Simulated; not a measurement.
`B[CH]([GaH2])[SiH2]F` + `CC(C)F` → `C[CH](C)[GaH2]` + `BC(F)[SiH2]F`  (formal exchange of groups at a Ga–C bond)

Computed with an electronic-structure code on PBE0-D4/def2-TZVP structures; ΔE is electronic, products minus reactants. CBS: MP2 limit from def2 TZ/QZ plus the TZ coupled-cluster correction, frozen cores. For Ga outer-core shells are correlated without core-valence functions, which leaves a few kJ/mol of doubt a bond. Scalar relativity is left out up to krypton. One conformer a species, not always the lowest.

`B[CH]([GaH2])[SiH2]F`:

```xyz
12

B    -1.309    0.364    0.847
C    -0.470    0.169   -0.412
Ga    0.968    1.545   -0.262
Si    0.381   -1.473   -0.294
F    -0.702   -2.641   -0.112
H    -0.832    0.141    1.927
H    -2.437    0.762    0.792
H    -0.984    0.317   -1.364
H     1.061    2.560   -1.449
H     1.914    1.563    0.981
H     1.128   -1.800   -1.536
H     1.282   -1.509    0.882
```

`CC(C)F`:

Cartesian coordinates in Å:
```
C -0.495 -1.166 -0.231
C -0.412 0.340 -0.220
C 0.876 0.875 0.352
F -1.469 0.830 0.547
H -1.464 -1.494 -0.611
H 0.286 -1.584 -0.871
H -0.363 -1.561 0.779
H -0.567 0.733 -1.232
H 1.024 0.504 1.369
H 0.860 1.966 0.378
H 1.724 0.557 -0.259
```

`C[CH](C)[GaH2]`:

```xyz
13

C    -0.708    0.936   -0.888
C    -0.126   -0.302   -0.215
C     1.394   -0.343   -0.322
Ga   -0.775   -0.545    1.646
H    -0.353    1.855   -0.412
H    -0.411    0.990   -1.942
H    -1.800    0.953   -0.850
H    -0.524   -1.187   -0.736
H     1.719   -0.306   -1.369
H     1.816   -1.247    0.124
H     1.855    0.512    0.183
H    -2.173    0.036    2.088
H     0.086   -1.351    2.693
```

`BC(F)[SiH2]F`:

Cartesian coordinates in Å:
```
B 0.022 1.091 -1.083
C 0.024 0.715 0.395
F -1.057 1.162 1.160
Si -0.036 -1.199 0.470
F 1.412 -1.755 0.087
H 0.977 0.769 -1.728
H -0.924 1.602 -1.599
H 0.958 0.965 0.916
H -0.356 -1.584 1.862
H -1.020 -1.765 -0.481
```

```tsv
species	HF/CBS(def2) energy (Eh)
`B[CH]([GaH2])[SiH2]F`	-2378.44345
`CC(C)F`	-217.22459
`C[CH](C)[GaH2]`	-2042.16231
`BC(F)[SiH2]F`	-553.45825
```

(1) Work out ΔE.

Largest T1 diagnostic among the species: 0.013.

Results:

(1) ΔE = (-2042.16231) + (-553.45825) − (-2378.44345) − (-217.22459) = 0.04748 Eh = +124.7 kJ/mol. CCSD(T)/CBS gives +126.2 kJ/mol.

From PBE to PBE0 (25 % exact exchange), in def2-TZVPP and without D4, ΔE moves by +7.6 kJ/mol.

Wall-clock times of runs on species here (10 to 13 atoms): PBE0-D4/def2-TZVPP single point (4 runs), 2.3 to 5 s each; PBE0-D4/def2-TZVP relaxation (4 runs), 16 s to 1.8 min each; PBE0-D4/def2-TZVP vibrational analysis (3 runs), 58 s to 2.5 min each; CCSD(T)/def2-TZVPP single point (4 runs), 69 s to 6.2 min each. They ran on 2 to 4 threads of Arm Neoverse V1 or Arm Neoverse V2 (where recorded). Some hosts were shared, so the times are rough. The program was a development build.
